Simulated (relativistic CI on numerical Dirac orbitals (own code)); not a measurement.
# Radial parameters of Pa⁵⁷⁺

Method of calculation: Dirac-Coulomb-Breit CI, orbitals from a KLI potential per configuration, model QED, unscaled Slater integrals (own radial code, finite nucleus).

Slater integrals F^k, G^k are unscaled and averaged over j, outside the closed core [Ar] 3d10; ζ comes from projecting the Hamiltonian with its Breit term on Σ l·s of the shell.

- 4s²4p⁴: F^2(4p,4p) = 329800, ζ(4p) = 1.5572e+06 cm⁻¹; <r>(4p) = 0.3048, <r^2>(4p) = 0.1056 (bohr units).
- 4s4p⁵: G^1(4s,4p) = 431460, ζ(4p) = 1.5564e+06 cm⁻¹; <r>(4s) = 0.294, <r^2>(4s) = 0.09749, <r>(4p) = 0.3049, <r^2>(4p) = 0.1056 (bohr units).
- 4s²4p³4d: F^2(4p,4p) = 329750, ζ(4p) = 1.5587e+06, F^2(4p,4d) = 326440, G^1(4p,4d) = 399600, G^3(4p,4d) = 257140, ζ(4d) = 190690 cm⁻¹; <r>(4p) = 0.3049, <r^2>(4p) = 0.1056, <r>(4d) = 0.3025, <r^2>(4d) = 0.1048 (bohr units).

Averages of the first 10 configurations, taken without configuration mixing, which lowers the lowest level and can move excited configurations by several eV; other configurations of the list can lie among them:

```
Configuration  Parity  States  Average energy above the lowest level (eV)
       4s²4p⁴    even      15                                       197.1
        4s4p⁵     odd      12                                       550.8
     4s²4p³4d     odd     200                                       551.5
          4p⁶    even       1                                       919.4
     4s²4p³4f    even     280                                       834.4
      4s4p⁴4d    even     300                                       898.9
      4s4p⁴4f     odd     420                                      1182.0
   4s²4p²4d4f     odd    2100                                      1190.0
        4p⁵4d     odd      60                                      1261.0
     4s4p³4d²     odd    1800                                      1251.2
```

Run time: the calculation behind this took 3 s (wall time) on one thread of Intel Xeon Platinum 8488C (Sapphire Rapids). The host was shared with other jobs, which can slow a run.
